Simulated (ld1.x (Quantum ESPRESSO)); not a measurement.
**rubidium: ultrasoft pseudisation with PBE, scalar-relativistic reference atom.**

ld1.x (Quantum ESPRESSO) 7.5 input, shortened:

```
&input
   title='Rb', zed=37., rel=1, dft='PBE', iswitch=3,
   config='[Kr] 4d0 4f-2 5s0 5p1'
 /
 &inputp
   pseudotype=3, tm=.true., lloc=-2, rcloc=2.60,
   nlcc=.true., new_core_ps=.true.,
   which_augfun='PSQ', rmatch_augfun_nc=.true.
 /
8
5S  1  0   0.00   0.00  3.05  3.75  0.0
5S  1  0   0.00   1.05  3.05  3.75  0.0
4P  2  1   6.00   0.00  2.70  3.15  0.0
5P  3  1   1.00   0.00  2.70  3.15  0.0
4D  3  2   0.00   0.00  3.60  4.80  0.0
4D  3  2   0.00   1.25  3.60  4.80  0.0
4F  4  3  -2.00   0.45  3.25  4.25  0.0
4F  4  3  -2.00   0.90  3.25  4.25  0.0
 &test
   configts(1)='4p6 4d0 5s0 5p1'
 /
```

(1) Is the overlap operator S = 1 + Σ q|β⟩⟨β| positive definite (Bessel basis up to 400 Ry)?

Results:

(1) No: its lowest eigenvalue is -0.019, in the s channel, so the generalised eigenproblem breaks down once the basis is large enough.

Its largest configuration-test error is -6.0 meV (4p6 4d0 5s0 5p0). Test run stopped at test 5 of 6 (negative rho), 3 before it not solved. Not counted: 4p6 4d0 5s1 5p0 (solver errors, printed error -1.3 eV); 4p6 4d0 5s0.5 5p0 (solver errors, printed error -247 eV); 4p5 4d0 5s1 5p0 (solver errors, printed error -225 eV).

The ghost test of this file was not conclusive. Its overlap operator is not positive definite in a basis up to 400 Ry (lowest eigenvalue s -0.02), so the file is unfit for use: the generalised eigenproblem breaks down once the basis is large enough, and its test numbers describe a broken file.

The run behind this needed 6.1 s (wall time) on one thread (processor not recorded).
